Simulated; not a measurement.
One start relaxed at several levels (unnamed code in def2-TZVP with def2 ECPs; the program runs unrestricted): [OsO]+, multiplicity 2.

```xyz
2

Os     0.0238     0.0326    -0.9468
O     -0.0238    -0.0326     0.9468
```
Charge +1, spin multiplicity 2.

Bonds are judged by distance (1.2 times the sum of covalent radii, 1.32 for bridging hydrogen, 1.5 where pieces are held stiffly; atoms across a flat four-ring of two O, N, S or halogen bridges, and doubly bridged s-block atoms, are not joined).

The multiplicity alone is fixed; the levels may sit in different spatial states.

```csv
level,first stationary point,lowering from it (kcal/mol),final structure,point group,O–Os bonds (Å),lowest mode (cm⁻¹),"rough cost (core-s, shared machine)"
PBE,minimum,0.0,same bonds,C∞v,1.631,993,300
r2SCAN,minimum,0.0,same bonds,C∞v,1.635,1036,500
B3LYP (VWN5),minimum,0.0,same bonds,C∞v,1.621,984,200
PBE0,minimum,0.0,same bonds,C∞v,1.612,977,300
```

Spin–orbit coupling is left out, which matters for heavy atoms.
PBE: At this level the state lies 5.55 kcal/mol above the end found at multiplicity 6.
PBE: <S²> is 1.55 against 0.75 for a pure state, so the energy is that of a mixture of spin states.
r2SCAN: At this level the state lies 16.8 kcal/mol above the end found at multiplicity 6.
r2SCAN: <S²> is 1.84 against 0.75 for a pure state, so the energy is that of a mixture of spin states.
B3LYP (VWN5): At this level the state lies 7.53 kcal/mol above the end found at multiplicity 6.
B3LYP (VWN5): <S²> is 1.46 against 0.75 for a pure state, so the energy is that of a mixture of spin states.
PBE0: At this level the state lies 14.1 kcal/mol above the end found at multiplicity 6.
PBE0: <S²> is 1.53 against 0.75 for a pure state, so the energy is that of a mixture of spin states.
